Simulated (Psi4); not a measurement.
H3Si, charge +1, singlet, at a GFN2-xTB geometry (a state made from the parent by changing its charge). Base run: CCSD(T)/def2-SV(P) in Psi4.

Psi4 was given this input:
```
memory 2 GB

molecule mol {
1 1
  Si    0.000000   -0.000000   -0.000000
  H    -0.002251    1.464875   -0.010359
  H     1.269051   -0.730793   -0.037721
  H    -1.266800   -0.734083    0.048080
}

set basis def2-sv(p)
set reference rhf

energy('ccsd(t)')
print_variables()
```

### Question
The base was run again with changes. Order these runs by total energy, lowest first: freeze_core = on | method = cisd | method = mp2.5.

### Answer
method = cisd (ΔE vs base (mEh) 4.356), freeze_core = on (ΔE vs base (mEh) 7.369), method = mp2.5 (ΔE vs base (mEh) 15.177)
